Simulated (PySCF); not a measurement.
Numbering as in the mapped SMILES `[CH3:1][C:2](=[O:3])[SiH2:4][SeH:5]`; H(Xn) means a hydrogen on atom n.

Geometry: PBE0-D3(BJ)/def2-SVP; GIAO absolute shieldings from PySCF, gas phase, non-relativistic, averaged over equivalent atoms.

At CAM-B3LYP/pcSseg-2 (298 basis functions, 2.1 min wall time on 1 thread of an Arm Neoverse N1, shared host):
```json
{"atoms": "C2", "σ (ppm)": "-64.8"}
{"atoms": "C1", "σ (ppm)": "144.1"}
{"atoms": "O3", "σ (ppm)": "-459.2"}
{"atoms": "Si4", "σ (ppm)": "371.2"}
{"atoms": "Se5", "σ (ppm)": "2343.1"}
{"atoms": "H(Si4)", "σ (ppm)": "26.41"}
{"atoms": "H(Se5)", "σ (ppm)": "28.52"}
{"atoms": "H(C1)", "σ (ppm)": "28.80"}
```

**Question.** Predict the values at BHandHLYP/pcSseg-2 on the same geometry.

**Answer.** 
| atoms | σ at BHandHLYP/pcSseg-2 | change |
| --- | --- | --- |
| C2 | -59.6 | +5.2 |
| C1 | 146.9 | +2.8 |
| O3 | -463.1 | -3.9 |
| Si4 | 386.2 | +15.0 |
| Se5 | 2371.9 | +28.8 |
| H(Si4) | 26.64 | +0.23 |
| H(Se5) | 28.48 | -0.04 |
| H(C1) | 28.95 | +0.15 |

The largest change is at Se5 (selenium bonded to Si, H). Cost: 298 basis functions, 90 s wall time on 1 thread of an Arm Neoverse N1, shared host.

Relativistic effects, spin–orbit coupling among them, are left out; they matter for Se and for the light atoms bonded to it.
